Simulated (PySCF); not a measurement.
C8H17F.
SMILES with atom numbers: `[CH3:1][CH2:2][C:3]([CH3:4])([CH3:5])[CH2:6][C@H:7]([CH3:8])[F:9]` (hydrogens: H10, H11, H12 on C1; H13, H14 on C2; H15, H16, H17 on C4; H18, H19, H20 on C5; H21, H22 on C6; H23 on C7; H24, H25, H26 on C8)

Theory: PBE0-D3(BJ)/def2-SVP geometry optimisation, gas phase (PySCF 2.14.0).

(1) Give the optimised bond lengths and angles.

Answers

(1) 
```
                  bond  length (pm)
                 C1–C2        152.1
                 C2–C3        154.2
                 C3–C4        153.2
                 C3–C5        153.1
                 C3–C6        154.1
                 C6–C7        151.6
                 C7–C8        151.2
                 C7–F9        138.9
C1–H10, C1–H11, C1–H12        110.1
                C2–H13        110.4
                C2–H14        110.4
C4–H15, C4–H16, C4–H17        110.1
C5–H18, C5–H19, C5–H20        110.0
                C6–H21        110.3
                C6–H22        110.5
                C7–H23        110.5
C8–H24, C8–H25, C8–H26        110.0
```

Bonds in one row agree within 1 pm and their mean is given. A selection of angles:
```
   angle  degrees
C1–C2–C3    116.8
C2–C3–C4    110.2
C2–C3–C5    108.1
C2–C3–C6    111.7
C4–C3–C5    108.3
C4–C3–C6    107.4
C5–C3–C6    111.0
C3–C6–C7    118.2
C6–C7–C8    112.9
C6–C7–F9    109.8
C8–C7–F9    108.0
```

Torsions: C1–C2–C3–C4 -64° (synclinal); C2–C3–C6–C7 54° (synclinal); C3–C6–C7–C8 -174° (antiperiplanar).

Of the pairs four or more bonds apart, F9···H20 is among the closest relative to their van der Waals radii: 2.32 Å, 87 % of the sum of Bondi's values. The C–C distances run from 1.512 Å (C7–C8, drawn single) to 1.542 Å (C2–C3, drawn single), a spread of 0.030 Å.

Point group: C1 (no symmetry element, even within 0.4 Å). No frequency check. The numbers are those of one conformer.

Cost: the PBE0-D3(BJ)/def2-SVP geometry optimisation behind this (26 atoms in its input) took 9 min of wall time on one thread (processor not recorded).
